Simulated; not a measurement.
Computed with an electronic-structure code on PBE0-D4/def2-TZVP structures; ΔE is electronic, products minus reactants. CCSD(T)/CBS is the MP2 limit (def2-TZVPP, def2-QZVPP) plus CCSD(T) − MP2 in def2-TZVPP, frozen cores. Functionals use def2-TZVPP. B3LYP here is the variant with VWN-RPA as its local correlation; programs differ in this. Elements past krypton have def2 core potentials. For Ga, Sn outer-core shells are correlated without core-valence functions, which leaves a few kJ/mol of doubt a bond. Scalar relativity is left out up to krypton. One conformer a species, not always the lowest.

`C=C=C(F)BC` + `[GaH2][SnH3]` → `C[BH][SnH2][GaH2]` + `C=C=CF`  (formal exchange of groups at a B–C bond)

```
             level  ΔE (kJ/mol)  difference from CCSD(T)/CBS
         r2SCAN-D4         54.2                         12.1
          B3LYP-D4         52.5                         10.4
           ωB97X-V         53.2                         11.1
            B2PLYP         52.1                         10.0
               PBE         49.3                          7.2
            r2SCAN         54.3                         12.2
             B3LYP         53.9                         11.8
     HF/def2-TZVPP         57.4                         15.3
    MP2/def2-TZVPP         45.6                          3.5
   CCSD/def2-TZVPP         46.2                          4.1
CCSD(T)/def2-TZVPP         46.2                          4.1
    MP2/def2-QZVPP         43.2                          1.1
SCS-MP2/def2-QZVPP         45.1                          3.0
      HF/CBS(def2)         57.4                         15.3
     MP2/CBS(def2)         41.5                         -0.6
    CCSD/CBS(def2)         42.1                          0.0
       CCSD(T)/CBS         42.1                            0
```

Largest T1 diagnostic among the species: 0.014.

In def2-TZVPP, CCSD(T) changes the Hartree–Fock value by −11.2 kJ/mol (the triples alone add +0.0 kJ/mol) and MP2 changes it by −11.8 kJ/mol.

CCSD(T)/CBS has its own doubt, a few kJ/mol and more with outer-core shells, so smaller differences from it don't rank the levels.

Wall times of runs on species here (7 to 12 atoms): PBE0-D4/def2-TZVPP single point (4 runs), 1.2 to 12 s each on 2 to 4 threads, plus one NVIDIA H100 GPU for one of the runs; r2SCAN-D4/def2-TZVPP single point (4 runs), 1.9 to 15 s each on 2 to 4 threads, plus one NVIDIA H100 GPU for one of the runs; PBE0-D4/def2-TZVP relaxation (4 runs), 14 to 90 s each on 2 to 4 threads, plus one NVIDIA H100 GPU for one of the runs; PBE0-D4/def2-TZVP vibrational analysis (3 runs), 62 s to 3.1 min each on 2 threads, plus one NVIDIA H100 GPU for one of the runs. They ran on various AMD EPYC and Arm Neoverse processors. The hosts and some GPUs were shared, and the program was a development build.
